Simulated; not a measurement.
Eu II, configuration [Xe] 4f7 6s1.

Method: Dirac Kohn-Sham, BLYP, spin-unpolarised, spherical densities, finite nucleus; open shells fill j = l - 1/2 first; Fermi nuclear charge, rms radius 5.1115 fm; computed with a radial shooting solver on a logarithmic mesh with Libxc functionals.

Energy parts (hartree):
total: -10852.0489
kinetic: 11798.7610
electron-nucleus: -26615.2264
Hartree: 4208.2941
exchange-correlation: -243.8775

Orbitals (lengths in bohr, moments of r in powers of bohr; r(max) is where P^2 peaks):
orbital  occ.  eigenvalue (hartree)   r(max)   <1/r>
1s1/2       2             -1775.904  0.01420   70.22
2s1/2       2             -291.6645  0.08072   16.72
2p1/2       2             -276.7518  0.06106   16.70
2p3/2       4             -252.9283  0.06679   14.82
3s1/2       2             -64.33031   0.2291   6.086
3p1/2       2             -57.88306   0.2162   6.002
3p3/2       4             -53.02770   0.2284   5.527
3d3/2       4             -41.85723   0.1817   5.404
3d5/2       6             -40.80057   0.1852   5.285
4s1/2       2             -12.93341   0.5277   2.539
4p1/2       2             -10.44315   0.5327   2.433
4p3/2       4              -9.37103   0.5587   2.271
4d3/2       4              -5.27010   0.5685   2.051
4d5/2       6              -5.07788   0.5769   2.011
5s1/2       2              -1.85826    1.233  0.9638
5p1/2       2              -1.19138    1.350  0.8436
5p3/2       4              -1.05147    1.429  0.7855
4f5/2       6              -0.32618   0.5901   1.416
6s1/2       1              -0.31438    3.364  0.3275
4f7/2       1              -0.30362   0.5953   1.395
5d3/2       0              -0.26446    2.074  0.4662
5d5/2       0              -0.25592    2.129  0.4537
6p1/2       0              -0.20457    4.156  0.2621
6p3/2       0              -0.19189    4.391  0.2492

The highest occupied level is 4f7/2 at -8.262 eV. The density falls to 0.001 e/bohr^3 at r = 4.50 bohr.

Run time: the run behind this took 0.17 s (wall time) on one thread (processor not recorded).
